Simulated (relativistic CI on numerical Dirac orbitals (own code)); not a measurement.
**Energy levels of Ra²⁸⁺**

Computed by Dirac-Coulomb-Breit CI, orbitals from a KLI potential per configuration, model QED (radiative potential, 1s self-energy scaled to tabulated hydrogen-like ionisation energies), unscaled Slater integrals (own radial code, finite nucleus).

Configuration list (outside the closed core [Kr]): 4d10 4f14, 4d10 4f13 5s, 4d10 4f12 5s2, 4d10 4f13 5p, 4d10 4f12 5s 5p, 4d10 4f12 5p2, 4d10 4f12 5s 5d, 4d10 4f13 5d, 4d10 4f12 5p 5d, 4d9 4f13 5s2, 4d9 4f14 5s, 4d10 4f13 5f, 4d9 4f13 5s 5p, 4d10 4f13 6s, 4d10 4f12 5d2, 4d10 4f13 6p. Levels of other configurations are missing.

```tsv
No.	Configuration	Term	J	E (cm⁻¹)	%	Lifetime (s)	jj configuration (%)
1	4d10 4f14	1S	0	0	100		closed (100)
2	4d10 4f13 5s	3F°	4	870157	100		4f7/2^7 5s (100)
3	4d10 4f13 5s	3F°	3	876687	52		4f7/2^7 5s (99)
4	4d10 4f13 5s	3F°	2	938444	100	2.29e-04	4f5/2^5 4f7/2^8 5s (100)
5	4d10 4f13 5s	1F°	3	943974	52	1.93e-04	4f5/2^5 4f7/2^8 5s (99)
6	4d10 4f13 5p	3D	3	1357562	59	3.01e-11	4f7/2^7 5p1/2 (100)
7	4d10 4f13 5p	3G	4	1363216	43	2.87e-11	4f7/2^7 5p1/2 (100)
8	4d10 4f13 5p	3G	3	1427606	76	2.89e-11	4f5/2^5 4f7/2^8 5p1/2 (100)
9	4d10 4f13 5p	3F	2	1436180	41	2.86e-11	4f5/2^5 4f7/2^8 5p1/2 (100)
10	4d10 4f12 5s2	3H	6	1796625	96		4f7/2^6 (95)
11	4d10 4f13 5p	3G	5	1799551	100	4.06e-12	4f7/2^7 5p3/2 (100)
12	4d10 4f13 5p	1D	2	1801046	51	4.35e-12	4f7/2^7 5p3/2 (97)
13	4d10 4f12 5s2	3F	4	1809692	60	3.07e-07	4f7/2^6 (99)
14	4d10 4f13 5p	1F	3	1811985	43	4.12e-12	4f7/2^7 5p3/2 (100)
15	4d10 4f13 5p	3F	4	1822940	72	3.92e-12	4f7/2^7 5p3/2 (100)
16	4d10 4f12 5s2	1D	2	1848769	50	4.29e-07	4f7/2^6 (91)
17	4d10 4f13 5p	3D	1	1855266	100	4.42e-12	4f5/2^5 4f7/2^8 5p3/2 (100)
18	4d10 4f12 5s2	3H	5	1861076	99	8.09e-05	4f5/2^5 4f7/2^7 (99)
19	4d10 4f13 5p	3G	4	1872906	53	4.07e-12	4f5/2^5 4f7/2^8 5p3/2 (100)
20	4d10 4f12 5s2	3F	4	1874956	35	2.02e-07	4f5/2^5 4f7/2^7 (98)
21	4d10 4f12 5s2	3F	3	1878777	99	1.14e-07	4f5/2^5 4f7/2^7 (99)
22	4d10 4f13 5p	3F	2	1881193	58	4.05e-12	4f5/2^5 4f7/2^8 5p3/2 (97)
23	4d10 4f13 5p	3F	3	1889405	49	3.93e-12	4f5/2^5 4f7/2^8 5p3/2 (100)
24	4d10 4f12 5s2	3P	0	1912395	75		4f7/2^6 (88)
25	4d10 4f12 5s2	3P	2	1915405	56	7.52e-07	4f5/2^5 4f7/2^7 (80)
26	4d10 4f12 5s2	1I	6	1927826	96	3.61e-04	4f5/2^5 4f7/2^7 (95)
27	4d10 4f12 5s2	3H	4	1936753	62	3.42e-06	4f5/2^4 4f7/2^8 (98)
28	4d10 4f12 5s2	3P	1	1941634	99		4f5/2^5 4f7/2^7 (99)
29	4d10 4f12 5s2	1D	2	1977637	49	7.33e-07	4f5/2^4 4f7/2^8 (87)
30	4d10 4f12 5s2	1S	0	2073011	75		4f5/2^4 4f7/2^8 (88)
31	4f12(3H) 5s<4H> 5p	5G°	6	2227597	44	1.85e-09	4f7/2^6 5s 5p1/2 (96)
32	4d10 4f12 5s 5p	3G°	4	2242239	21	4.17e-09	4f7/2^6 5s 5p1/2 (99)
33	4f12(3H) 5s<4H> 5p	3I°	7	2264641	42	8.43e-11	4f7/2^6 5s 5p1/2 (94)
34	4f12(3H) 5s<2H> 5p	3I°	6	2265183	27	1.00e-10	4f7/2^6 5s 5p1/2 (93)
35	4f12(3H) 5s<2H> 5p	3G°	5	2267840	31	8.85e-11	4f7/2^6 5s 5p1/2 (90)
36	4f12(3F) 5s<4F> 5p	3G°	5	2278060	35	8.46e-11	4f7/2^6 5s 5p1/2 (96)
37	4f12(3F) 5s<2F> 5p	3F°	3	2279037	25	8.86e-11	4f7/2^6 5s 5p1/2 (96)
38	4f12(1G) 5s<2G> 5p	3H°	4	2279568	23	8.86e-11	4f7/2^6 5s 5p1/2 (96)
39	4f12(1D) 5s<2D> 5p	3F°	2	2281950	27	2.00e-08	4f7/2^6 5s 5p1/2 (91)
40	4f12(3H) 5s<4H> 5p	5I°	5	2297270	27	7.14e-10	4f5/2^5 4f7/2^7 5s 5p1/2 (93)
41	4d10 4f12 5s 5p	3G°	4	2307393	23	8.27e-10	4f5/2^5 4f7/2^7 5s 5p1/2 (97)
42	4f12(3F) 5s<4F> 5p	5G°	3	2309806	39	3.81e-10	4f5/2^5 4f7/2^7 5s 5p1/2 (81)
43	4f12(1D) 5s<2D> 5p	3D°	1	2313253	46	9.39e-11	4f7/2^6 5s 5p1/2 (86)
44	4f12(1D) 5s<2D> 5p	3F°	2	2318586	24	8.23e-11	4f7/2^6 5s 5p1/2 (87)
45	4f12(1D) 5s<2D> 5p	3D°	3	2320743	25	9.89e-11	4f7/2^6 5s 5p1/2 (76)
46	4d10 4f12 5s 5p	3H°	5	2330072	21	9.12e-11	4f5/2^5 4f7/2^7 5s 5p1/2 (96)
47	4f12(3H) 5s<4H> 5p	5I°	6	2332068	31	8.29e-11	4f5/2^5 4f7/2^7 5s 5p1/2 (97)
48	4d10 4f12 5s 5p	3G°	4	2337782	24	8.47e-11	4f5/2^5 4f7/2^7 5s 5p1/2 (97)
49	4f12(3F) 5s<4F> 5p	5F°	2	2340533	28	1.93e-10	4f5/2^5 4f7/2^7 5s 5p1/2 (87)
50	4f12(3H) 5s<4H> 5p	5I°	4	2344691	20	9.00e-11	4f5/2^5 4f7/2^7 5s 5p1/2 (91)
51	4f12(3P) 5s<4P> 5p	5D°	0	2344992	50	1.27e-08	4f7/2^6 5s 5p1/2 (87)
52	4f12(3F) 5s<4F> 5p	3G°	5	2346863	25	8.46e-11	4f5/2^5 4f7/2^7 5s 5p1/2 (98)
53	4f12(3H) 5s<4H> 5p	3G°	3	2350334	26	8.43e-11	4f5/2^5 4f7/2^7 5s 5p1/2 (95)
54	4f12(3F) 5s<4F> 5p	5G°	4	2351095	32	8.32e-11	4f5/2^5 4f7/2^7 5s 5p1/2 (97)
55	4f12(3F) 5s<2F> 5p	3G°	3	2351406	30	8.02e-11	4f5/2^5 4f7/2^7 5s 5p1/2 (97)
56	4f12(3F) 5s<2F> 5p	3F°	2	2360501	31	1.41e-10	4f5/2^5 4f7/2^7 5s 5p1/2 (92)
57	4f12(1I) 5s<2I> 5p	3K°	6	2363540	43	4.32e-09	4f5/2^5 4f7/2^7 5s 5p1/2 (96)
58	4f12(3P) 5s<4P> 5p	5D°	1	2368475	55	3.74e-10	4f5/2^5 4f7/2^7 5s 5p1/2 (92)
59	4f12(1G) 5s<2G> 5p	3H°	4	2373042	37	6.62e-10	4f5/2^4 4f7/2^8 5s 5p1/2 (92)
60	4f12(1S) 5s<2S> 5p	3P°	1	2379845	31	8.66e-11	4f7/2^6 5s 5p1/2 (77)
61	4f12(3F) 5s<4F> 5p	5G°	2	2386537	22	8.66e-11	4f5/2^5 4f7/2^7 5s 5p1/2 (70)
62	4f12(3P) 5s<4P> 5p	3D°	3	2386769	24	8.27e-11	4f5/2^5 4f7/2^7 5s 5p1/2 (86)
63	4f12(3P) 5s<2P> 5p	3P°	1	2392613	31	1.02e-10	4f5/2^5 4f7/2^7 5s 5p1/2 (74)
64	4f12(1I) 5s<2I> 5p	3H°	6	2394184	44	1.01e-10	4f5/2^5 4f7/2^7 5s 5p1/2 (94)
65	4f12(1I) 5s<2I> 5p	3K°	7	2399451	46	7.97e-11	4f5/2^5 4f7/2^7 5s 5p1/2 (94)
66	4f12(1I) 5s<2I> 5p	3I°	5	2403712	37	7.08e-11	4f5/2^5 4f7/2^7 5s 5p1/2 (89)
67	4f12(3H) 5s<2H> 5p	3I°	5	2409076	34	7.85e-11	4f5/2^4 4f7/2^8 5s 5p1/2 (90)
68	4f12(3P) 5s<4P> 5p	5D°	2	2411904	40	1.05e-10	4f5/2^5 4f7/2^7 5s 5p1/2 (70)
69	4d10 4f12 5s 5p	3H°	4	2412642	21	9.06e-11	4f5/2^4 4f7/2^8 5s 5p1/2 (96)
70	4f12(3P) 5s<2P> 5p	3D°	1	2415027	60	8.78e-11	4f5/2^5 4f7/2^7 5s 5p1/2 (93)
```

Energies count from the lowest computed level; ° marks odd parity; lifetimes are radiative, by E1, M1, E2, M2 decay to levels of this space only; some are left blank where a channel outside the calculation adds to the decay or the decay crosses a small, uncertain gap. Percentages are summed over parent terms; the parents shown are those of the largest component, closed shells are left out there, and <> holds an intermediate term. Filled j subshells are mostly left out of the jj labels.

The mean weight of the leading LS term, summed over parents, in these 70 levels is 49 %, and that of the leading jj configuration (from the same eigenvectors) 93 %, so jj coupling describes them better and the LS labels are nominal.

At this charge energies of transitions that change n are usually good to better than 1 %, and those within a shell (Δn = 0) to a few per cent.

LS names give the leading component of a level, which can be under half, so a name can repeat, a term be missing and a line seem to break the LS rules.

Timing: the calculation behind this took 1.6 s (wall time) on one thread (processor not recorded).
